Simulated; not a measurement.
Harmonic frequencies (cm⁻¹) at PBE0-D4/def2-TZVP from the program: 184, 335, 408, 421, 720, 823, 924, 998, 1001, 1064, 1122, 1181, 1252, 1318, 1338, 1476, 1779, 3072, 3133, 3265, 3842.

Each molecule was computed in one conformer, which needn't be the lowest.

Question: Which molecule is it?
A. `O=CC1CO1`
B. `OC1=COC1`
C. `OC#CCO`
D. `CB1[SiH2]S1`

Answer: B.

Wall-clock times of runs on species here: PBE0-D4/def2-TZVP vibrational analysis (4 runs), 80 s to 8.1 min each. They ran on 2 to 4 threads of AMD EPYC 7571 or Arm Neoverse V1 (where recorded). Some shared hosts; development build.
